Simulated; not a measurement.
Molecule: MgCl₂, charge 0, multiplicity 3. This is an excited triplet state, strongly bent (C2v); the ground state of MgCl₂ is a linear closed-shell singlet. SMILES of the parent species: [Mg]([Cl])[Cl]
Geometry: optimised at B3LYP-D3(BJ)/def2-TZVP.

Computed values are from the program. Correlated levels leave the core frozen; radicals and triplets are spin-unrestricted; no spin-orbit term is included. No relativistic terms. CBS marks a two-point X^-3 extrapolation of the correlation energy; Hartree-Fock from the larger set.

| Quantity | Value |
|---|---|
| atomisation energy De | 405.1 kJ/mol at CCSD(T)/CBS(def2-TZVPP,def2-QZVPP) |
| total energy | -1119.2204 Eh at CCSD(T)/CBS(def2-TZVPP,def2-QZVPP) |
| dipole moment | 1.95 D at CCSD(T)/def2-SVPD |
| zero-point energy | 4.7 kJ/mol at B3LYP-D3(BJ)/def2-TZVP, harmonic |
| highest harmonic wavenumber | 350 cm⁻¹ at B3LYP-D3(BJ)/def2-TZVP |
| T1 diagnostic | 0.013 at CCSD/def2-QZVPP |
